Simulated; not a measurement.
Two structures of C2H7AlOS, closed shell, reached by relaxing down either side of one saddle point (PBE0-D4/def2-TZVP). Energies are electronic, without zero-point energy. Basis: def2-TZVPP and def2-QZVPP; cores frozen in the correlated methods. Extrapolation: Hartree–Fock as exp(−7.88 √X), correlation as X^−2.97. First:

Al1  (0.082, 1.200, 0.409)
C2  (0.577, -0.684, 0.425)
C3  (-0.140, -1.580, -0.582)
S4  (-1.445, 2.016, -0.937)
H5  (-1.683, 0.817, -1.496)
O6  (0.853, 2.268, 1.474)
H7  (1.663, -0.734, 0.278)
H8  (0.417, -1.052, 1.446)
H9  (0.038, -1.257, -1.611)
H10  (-1.223, -1.579, -0.428)
H11  (0.191, -2.620, -0.511)
H12  (0.671, 3.204, 1.532)
(Å)

Second:

```xyz
12
angstrom
Al -0.0376 1.8727 -0.0553
C 0.1555 -0.6920 0.3833
C -0.2815 -1.5945 -0.7501
S -0.7742 2.0916 -1.9143
H -0.6940 -0.0857 0.7457
O 0.5715 2.1518 1.4909
H 1.0163 -0.0715 0.0752
H 0.5082 -1.2215 1.2711
H -0.6198 -0.9995 -1.6002
H -1.1008 -2.2423 -0.4339
H 0.5435 -2.2288 -1.0785
H 0.7131 3.0199 1.8660
```

**Question.** Which bonds change from the first to the second?

**Answer.** C₂H₇AlOS ([CH3][CH2][Al]([OH])[SH]) → AlHSO ([OH][Al][S]) + C₂H₆ (CC); bonds formed: C2–H5; bonds broken: Al1–C2, S4–H5.

**Question.** Give the saddle point's structure and its height above each. (Judge from chemistry; the value comes from the calculation.)

**Answer.** Computed: 47.11 kcal/mol above the first and 25.55 kcal/mol above the second (CCSD(T) at an estimated basis limit (MP2 extrapolated from triple and quadruple zeta, plus CCSD(T) − MP2 in triple zeta)).
Al1  (-0.076, 1.595, 0.343)
C2  (0.244, -0.462, 0.153)
C3  (-0.222, -1.656, -0.688)
S4  (-1.539, 1.788, -1.107)
H5  (-0.693, 0.321, -0.599)
O6  (0.946, 2.188, 1.542)
H7  (1.328, -0.332, 0.023)
H8  (0.060, -0.670, 1.216)
H9  (-0.047, -1.477, -1.750)
H10  (-1.293, -1.829, -0.558)
H11  (0.308, -2.567, -0.403)
H12  (0.984, 3.099, 1.827)
(Å)

T1 diagnostic: at most 0.014.

Labels in which every atom is bracketed show which atoms are joined, not bond orders.

For scale, one of the runs: CCSD(T)/def2-TZVPP, 275 basis functions, launched by `dft run in.yaml --threads 8 --pin off --events-out ev --progress --plain --max-ram 19148MiB`. Hardware: 8 CPU threads of an Intel Xeon Platinum 8259CL, shared host. Wall time 79 s; peak host memory 7.3 GiB.
